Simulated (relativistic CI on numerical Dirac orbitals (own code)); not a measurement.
# What each ingredient does to the levels of Fr²⁵⁺

Base calculation: Dirac-Coulomb-Breit CI, orbitals from a KLI potential per configuration, model QED (radiative potential, 1s self-energy scaled to tabulated hydrogen-like ionisation energies), unscaled Slater integrals.

CI space (outside the closed core [Kr] 4d10): 4f14 5s2, 4f14 5s 5p, 4f14 5s 5d, 4f13 5s2 5p, 4f14 5s 5f, 4f14 5p 5d, 4f14 5s 5g, 4f13 5s2 5d, 4f14 5p2, 4f13 5p3, 4f13 5p2 5d, 4f14 5d2, 4f13 5p 5d2, 4f13 5d3, 4f14 5f2, 4f13 5p 5f2, 4f13 5d 5f2. Double excitations out of closed p, d and f shells are left out; levels of such configurations are missing from the list, as are those of other unlisted configurations, and high levels can miss mixing partners.

Variants: (1) Breit term removed; (2) non-relativistic limit. Shifts of the energy above 4f14 5s2 1S_0, in cm⁻¹, for the lowest level and the first level of each name with at least 55 % of one term (blank where a level changes its place among those of its configuration and J or its character, or is not in the variant):

```
            Level     Base   Δ(1)     Δ(2)
    4f14 5s2 1S_0        0      0        0
 4f14 5s 5p 3P°_0   406690  -3401   -62556
 4f14 5s 5p 3P°_1   440554  -3279   -96420
 4f14 5s 5p 3P°_2   799277   +822  -455143
 4f14 5s 5p 1P°_1   880274   +749  -428012
    4f14 5p2 3P_0   935818  -6730  -167831
 4f13 5s2 5p 3D_3  1103682  -9669  +648803
 4f13 5s2 5p 3G_3  1165955  -7189  +595764
    4f14 5p2 3P_1  1295124  -2582  -527136
    4f14 5p2 1D_2  1301942  -2304         
 4f13 5s2 5p 3G_5  1493866  -5184  +267854
 4f13 5s2 5p 3F_4  1516325  -5350         
 4f13 5s2 5p 3D_1  1543724  -2580  +208762
  4f14 5s 5d 3D_1  1563726  +1922  -487841
  4f14 5s 5d 3D_3  1633013  +3944  -557127
    4f14 5p2 1S_0  1739952  +1555  -887397
 4f14 5p 5d 3F°_2  1993404   -762  -561716
 4f14 5p 5d 3F°_3  2104711   +681  -673023
4f13 5s2 5d 3P°_2  2246638  -3701  +226406
4f13 5s2 5d 3P°_1  2315260  -1766  +157784
4f13 5s2 5d 3H°_4  2318220  -1113         
4f13 5s2 5d 3F°_2  2326034  -1572
```

At this charge energies of transitions that change n are usually good to better than 1 %, and those within a shell (Δn = 0) to a few per cent.

Ionisation energy from the two ground configurations alone: base 789.064 eV; Breit term removed 789.795 eV. The NIST ASD value (theoretical) is 810 eV. The gap of more than 2 % comes from missing correlation, or from a tabulated value that is itself an estimate.

LS names give the leading component of a level, which can be under half, so a name can repeat, a term be missing and a line seem to break the LS rules.

Run times: 3 timed runs behind this took 1.6 to 2.3 s of wall time each, on one thread of Intel Xeon 6975P-C (Granite Rapids). The hosts were shared with other jobs, which can slow a run.
